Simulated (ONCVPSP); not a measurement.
**Before and after: ONCV potential for U (Z = 92)**

- Element: U
- Generator: ONCVPSP 4.0.1
- Type: optimised norm-conserving Vanderbilt (ONCV)
- Functional: PBE
- Relativity: scalar-relativistic
- Frozen core: [Xe] 4f14 5d10
- Valence charge: 14
- Reference configuration: 5f3 6s2 6p6 6d1 7s1 (charge +1)
- Partial waves: 6s+7s: rc 2.25 bohr, ncon 4, nbas 9, qcut 6.2 1/bohr, 2 projectors; 6p: rc 1.95 bohr, ncon 5, nbas 9, qcut 4.8 1/bohr, 2 projectors, debl 1.5 Ha; 6d: rc 3.45 bohr, ncon 3, nbas 7, qcut 5.4 1/bohr, 2 projectors, debl 2.2 Ha; 5f: rc 1.35 bohr, ncon 5, nbas 8, qcut 7.8 1/bohr, 2 projectors, debl 1.3 Ha
- Local potential: polynomial inside 1.35 bohr (lpopt 5, dvloc0 6 Ha)
- Core correction: Teter function, fcfact 3.25, rcfact 1.45

All-electron outer shells of the reference configuration (PBE, scalar-relativistic, ld1.x):

```tsv
shell	level (eV)	outermost node (bohr)	outermost maximum (bohr)
5d	-105.03	0.43	0.80
6s	-53.94	0.78	1.35
6p	-29.31	0.89	1.61
5f	-9.38	0.44	1.05
7s	-9.29	1.74	3.33
6d	-7.87	1.07	2.35
```

Change: s: qcut 4.6.

Cutoffs: the cutoffs (Ha) at which the residual kinetic energy of the hardest occupied pseudo-wave falls to 1 and 0.1 mHa per electron; they do not see the model core or the augmentation charge, which bear on the density cutoff. Errors are all-electron minus pseudo energies relative to the spin-unpolarised reference configuration.

Task: Predict the effect on cutoff, ghosts and configuration errors.

Result: The potential gets neither clearly harder nor softer (128 Ha and 145 Ha → 128 Ha and 145 Ha); the f channel sets the loose cutoff, while the largest relative change is in s, which becomes softer; the errors of the 3 common tests hardly move; neither file shows a bound ghost.

| quantity | base | changed |
| --- | --- | --- |
| cutoff, loose | 128 Ha | 128 Ha |
| cutoff, tight | 145 Ha | 145 Ha |
| loose cutoff by channel | s 12 Ha, p 19 Ha, d 4.7 Ha, f 128 Ha | s 8.5 Ha, p 19 Ha, d 4.7 Ha, f 128 Ha |
| bound ghosts | none | none |
| GHOST(+) flags under 300 eV | s at 16.8 eV, p at 127.1 eV | s at 18.3 eV, p at 127.1 eV |
| tests with a reliable result | 3 of 4 | 3 of 4 |
| error for 5f3 6s2 6p6 6d1 7s2, meV [ΔE -6.71 eV] | +3.3 | +3.0 |
| error for 5f3 6s2 6p6 6d1 7s0, meV [ΔE 12.05 eV] | -6.9 | -7.7 |
| error for 5f3 6s2 6p6 6d0 7s0, meV [ΔE 30.19 eV] | -22 | -21 |
| s: phases at 2.29 bohr within 0.05 rad from the reference energy up to (Ha; the scan ends near 5) | 0.6 | 0.4 |
| p: phases at 1.98 bohr within 0.05 rad from the reference energy up to (Ha; the scan ends near 5) | 2.8 | 2.8 |
| d: phases at 3.50 bohr within 0.05 rad from the reference energy up to (Ha; the scan ends near 5) | 3.1 | 3.1 |
| f: phases at 1.37 bohr within 0.05 rad from the reference energy up to (Ha; the scan ends near 5) | to the end of the scan | to the end of the scan |
| rms error of d²Exc/dni dnj with the model core, mHa | 1.53 | 1.71 |

The phases are scanned on a grid, which can step over a narrow ghost, so a range of agreement may be shorter than given.

Cost: of two timed runs behind this, the shorter took 5 s of wall time and the longer 5.6 s, on one thread (processor not recorded).
